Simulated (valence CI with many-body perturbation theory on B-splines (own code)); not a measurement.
## Ladder of approximations for Db XXXIV

Calculated by configuration interaction combined with many-body perturbation theory (CI+MBPT): four valence electrons over a frozen Dirac-Fock core [Xe] 4f14, radial functions for each j: 9 s, 9 p, 10 d, 8 f, 5 g, 3 h, 1 i, with the one-electron correlation potential Σ1 (screened to all orders), the two-electron term Σ2, the three-electron term Σ3, Breit, model QED; selected single and double excitations, second order for the rest (own B-spline code, finite nucleus).

No measured spectrum was set against this ion. As an estimate, large intervals hold to a few tenths of a per cent, small ones and those within an open d or f shell to about a per cent. The list stops below the first excitations out of the core. Only levels of the ground parity were solved; by the run's estimate the other parity begins above the list, which can be wrong where configurations are misplaced.

Each rung adds one term. CI alone is the Dirac-Coulomb CI over the frozen core; QED comes last and gives the full result, which names the levels. Energies are above (5d3/2^4) J=0 on the same rung, in cm⁻¹.

Levels are named by their leading jj configuration (3d3/2^4 stands for four electrons in 3d with j = 3/2), which in mixed levels can hold well under half, so a name can repeat and another be missing. Letters in brackets count levels of one name in rising energy.

```csv
Level,CI alone
(5d3/2^3 5d5/2) J=1,190579
(5d3/2^3 5d5/2) J=4,223698
(5d3/2^3 5d5/2) J=2,228344
(5d3/2^3 5d5/2) J=3,236459
(5d3/2^2 5d5/2^2) J=2 [a],402528
(5d3/2^2 5d5/2^2) J=0 [a],402123
(5d3/2^2 5d5/2^2) J=4 [a],413028
(5d3/2^2 5d5/2^2) J=3 [a],415460
(5d3/2^2 5d5/2^2) J=5,428386
(5d3/2^2 5d5/2^2) J=6,438456
(5d3/2^2 5d5/2^2) J=1,435480
(5d3/2^2 5d5/2^2) J=3 [b],444081
(5d3/2^2 5d5/2^2) J=4 [b],448773
(5d3/2^2 5d5/2^2) J=2 [b],449637
(5d3/2^2 5d5/2^2) J=2 [c],477018
(5d3/2^2 5d5/2^2) J=4 [c],491094
```

What do these energies become with core correlation, Breit and QED?

(5d3/2^3 5d5/2) J=1 190924 (+345); (5d3/2^3 5d5/2) J=4 221184 (-2513); (5d3/2^3 5d5/2) J=2 226751 (-1593); (5d3/2^3 5d5/2) J=3 233836 (-2623); (5d3/2^2 5d5/2^2) J=2 [a] 402491 (-37); (5d3/2^2 5d5/2^2) J=0 [a] 402973 (+850); (5d3/2^2 5d5/2^2) J=4 [a] 411650 (-1378); (5d3/2^2 5d5/2^2) J=3 [a] 413952 (-1508); (5d3/2^2 5d5/2^2) J=5 425046 (-3339); (5d3/2^2 5d5/2^2) J=6 434076 (-4380); (5d3/2^2 5d5/2^2) J=1 434274 (-1207); (5d3/2^2 5d5/2^2) J=3 [b] 441361 (-2720); (5d3/2^2 5d5/2^2) J=4 [b] 445239 (-3534); (5d3/2^2 5d5/2^2) J=2 [b] 447369 (-2268); (5d3/2^2 5d5/2^2) J=2 [c] 476095 (-923); (5d3/2^2 5d5/2^2) J=4 [c] 486806 (-4288).

How does the ionisation energy move along the ladder, and which term matters most?

CI alone 1086.3, + Σ1 1088.9, + Σ2 1090.7, + Σ3 1090.7, + Breit 1089.8, + QED 1089.9 eV. The largest step is Σ1, 2.5 eV. NIST lists 1089 ± 5 eV (theoretical).

The run behind this needed 2.5 min (wall time) on one thread of Arm Neoverse V1. The host was shared with other jobs.
